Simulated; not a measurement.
Reactions of CH7B2NOS (`CNBB(O)S`).

Calculated with an electronic-structure code (gas phase, PBE0-D4/def2-TZVP geometries, no zero-point term in ΔE). CCSD(T)/CBS is the MP2 limit (def2-TZVPP, def2-QZVPP) plus CCSD(T) − MP2 in def2-TZVPP, frozen cores. This one scheme is used for every species. Functionals use def2-TZVPP. B3LYP here is the variant with VWN-RPA as its local correlation; programs differ in this. For Br, Ge outer-core shells are correlated without core-valence functions, which leaves a few kJ/mol of doubt a bond. Scalar relativity is left out up to krypton. Each species was taken in one conformer, which may not be the lowest.

| reaction | r2SCAN-D4 (kJ/mol) | B3LYP-D4 (kJ/mol) |
| --- | --- | --- |
| `CNBB(O)S` + propane → `CB(O)S` + `CCBNC` | -64 | -60 |
| `CNBB(O)S` + `BO` → `CNBO` + `BB(O)S` | 38 | 40 |
| `CNBB(O)S` + `BCl` → `BB(O)S` + `CNBCl` | 12 | 14 |
| `CNBB(O)S` + `[SiH3][SiH2][GeH3]` → `CN[BH][GeH3]` + `OB(S)[SiH2][SiH3]` | 24 | 24 |
| `CNBB(O)S` + `[AlH3]` → `CN[BH][AlH2]` + `OBS` | 13 | 15 |
| `CNBB(O)S` + `CC#CS` → `BB(O)S` + `CNCC#CS` | 237 | 235 |
| `CNBB(O)S` + `[SiH3][SiH2]Br` → `OB(S)[SiH2][SiH3]` + `CNBBr` | -1 | 2 |
| `CNBB(O)S` + fluoromethane → `CNBF` + `CB(O)S` | -253 | -246 |
| `CNBB(O)S` + HCl → `OBS` + `CNBCl` | -109 | -107 |

**Question.** Give the CCSD(T)/CBS values in the same order. (Best estimate.)

**Answer.** Computed: -61, 42, 16, 22, 12, 234, 3, -250, -105 kJ/mol.

Largest T1 diagnostic: 0.014, for `OB(S)[SiH2][SiH3]`.

Wall times of runs on species here (2 to 15 atoms): PBE0-D4/def2-TZVPP single point (22 runs), 0.2 to 4.2 s each; r2SCAN-D4/def2-TZVPP single point (22 runs), 0.6 to 7.5 s each; MP2/def2-QZVPP single point (16 runs), 4.2 to 40 s each; PBE0-D4/def2-TZVP vibrational analysis (19 runs), 1.5 s to 4.1 min each. They ran on 2 to 4 threads of various AMD EPYC, Arm Neoverse and Intel Xeon processors (where recorded). Some hosts were shared with other jobs. The program was a development build.
